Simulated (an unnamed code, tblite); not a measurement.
Removing and adding an electron: Co(tmeda)(acac)2 (C₁₆H₃₀CoN₂O₄). The state is a quartet with charge 0. Geometry: PBE-D4/def2-SVP. The unnamed code, gas phase; energy differences of separate SCF runs; the oxidised species was run as a quintet alone; the reduced species was run as a triplet alone.

Cartesian coordinates in Å:
```
Co -0.0358 -0.1827 -0.0269
N -1.7020 -1.6361 0.3153
C -1.7753 -1.9532 1.7465
C -2.9746 -1.0593 -0.1371
C -1.3153 -2.8022 -0.4954
C 0.1771 -3.1060 -0.3839
N 1.0044 -1.9828 -0.8535
C 1.0350 -1.8886 -2.3179
C 2.3731 -2.0603 -0.3266
H -2.5814 -2.6984 1.9561
H -1.9855 -1.0253 2.3111
H -0.8071 -2.3418 2.1098
H -3.8221 -1.7750 -0.0033
H -2.8815 -0.7686 -1.1991
H -3.1736 -0.1403 0.4459
H -1.5750 -2.5752 -1.5487
H -1.9026 -3.7106 -0.2096
H 0.4088 -4.0459 -0.9450
H 0.4440 -3.2950 0.6751
H 1.5255 -2.7843 -2.7719
H 1.5981 -0.9819 -2.6092
H 0.0130 -1.7798 -2.7229
H 2.9085 -2.9663 -0.7021
H 2.9238 -1.1523 -0.6372
H 2.3345 -2.0672 0.7777
O -1.0812 1.3147 0.8678
C -0.6663 1.9635 1.8856
C -1.3613 3.2860 2.1505
C 0.3665 1.5374 2.7601
C 1.0569 0.3057 2.6642
C 2.1056 -0.0349 3.7060
O 0.8665 -0.5821 1.7617
H -0.9929 3.7994 3.0583
H -1.2181 3.9495 1.2724
H -2.4541 3.1188 2.2434
H 0.6239 2.1971 3.6005
H 2.1764 0.7155 4.5155
H 3.0952 -0.1207 3.2097
H 1.8840 -1.0286 4.1469
O -0.9228 0.2929 -1.8043
C -0.7268 1.4032 -2.4109
C -1.7676 1.7730 -3.4508
C 0.3679 2.2733 -2.1935
C 1.4346 2.0319 -1.2895
C 2.5757 3.0285 -1.2084
O 1.5288 1.0192 -0.5183
H -1.5172 2.6934 -4.0106
H -1.8948 0.9338 -4.1653
H -2.7478 1.9145 -2.9487
H 0.4147 3.1883 -2.8003
H 2.4699 3.8727 -1.9152
H 3.5368 2.5089 -1.4010
H 2.6339 3.4243 -0.1732
```

The xTB rows come from tblite. B3LYP takes the VWN-RPA correlation. Single mean-field runs in def2-TZVP are fitted with def2-universal-jkfit. The order of the spin states hangs on the level: the doublet lies 0.06 eV below the quartet at PBE-D4/def2-TZVP, but 2.19 eV above it at HF/def2-TZVP. The doublet is doubtful at HF/def2-TZVP (⟨S²⟩ 1.34, where a pure state has 0.75).

```tsv
level	−HOMO (eV)	vertical IE (eV)	−LUMO (eV)	vertical EA (eV)	HOMO–LUMO gap (eV)	IE − EA (eV)
GFN1-xTB	–	12.32	–	7.23	–	5.09
r2SCAN-D4/def2-TZVP	3.82	6.14	2.04	–	1.78	–
B3LYP-D4/def2-TZVP	5.45	6.70	0.90	–	4.55	–
PBE0-D4/def2-TZVP	5.79	6.71	0.66	–	5.13	–
```

**Question.** Estimate the rows for GFN2-xTB, HF/def2-TZVP, PBE-D4/def2-TZVP, r2SCANh-D4/def2-TZVP.

**Answer.** 
```csv
level,−HOMO (eV),vertical IE (eV),−LUMO (eV),vertical EA (eV),HOMO–LUMO gap (eV),IE − EA (eV),remarks
GFN2-xTB,–,10.85,–,5.76,–,5.09,–
HF/def2-TZVP,8.24,6.27,-3.19,–,11.43,–,–
PBE-D4/def2-TZVP,3.41,6.00,2.68,0.43,0.73,5.57,"HOMO above zero (-1 triplet), spin-contaminated (⟨S²⟩ 2.22) (-1 triplet)"
r2SCANh-D4/def2-TZVP,4.75,6.43,1.11,–,3.63,–,–
```

Relaxing the oxidised species (PBE-D4/def2-SVP) changes its energy by -0.14 eV at PBE-D4/def2-TZVP, so the adiabatic ionisation energy to this nearest minimum is 5.86 eV. At PBE0-D4/def2-TZVP it is 6.51 eV.  Run but left out: HF/def2-TZVP, r2SCAN-D4/def2-TZVP, r2SCANh-D4/def2-TZVP, B3LYP-D4/def2-TZVP, PBE0-D4/def2-TZVP (charge -1 triplet: ⟨S²⟩ 2.34 to 3.17, where a pure state has 2.00). At PBE0-D4/def2-TZVP the highest occupied level of the quartet has α spin (-5.68 eV), and emptying it gives a triplet, which wasn't run; the ionisation energy to the quintet shown is then probably not the lowest one.  A HOMO above zero means that the electron is unbound at that level or that self-interaction error raises the level; the energy of removing that electron tells which. HOMO and LUMO are the levels of the spin that leaves or enters (xTB has no such levels and no spin-polarisation term). Other spin states of the ions may lie lower, which would lower the ionisation energy or raise the affinity. Raw xTB energy differences between charge states are shifted by several eV; the methods need an empirical correction for them. Sets without diffuse functions give affinities that are too small.

Time and hardware: timed runs behind this (inputs of 53 atoms), on AMD EPYC 7R13. For example: PBE-D4/def2-TZVP single point in the unnamed code (4 runs), 14 to 20 s each on one NVIDIA H100 GPU, with 2 threads; PBE0-D4/def2-TZVP single point in the unnamed code (2 runs), 21 to 23 s each on one NVIDIA H100 GPU, with 2 threads; r2SCAN-D4/def2-TZVP single point in the unnamed code (2 runs), 26 to 35 s each on one NVIDIA H100 GPU, with 2 threads; B3LYP-D4/def2-TZVP single point in the unnamed code (2 runs), 33 s each on one NVIDIA H100 GPU, with 2 threads; r2SCANh-D4/def2-TZVP single point in the unnamed code (2 runs), 58 to 65 s each on one NVIDIA H100 GPU, with 2 threads. The hosts and some GPUs were shared, and the unnamed code was a development build.
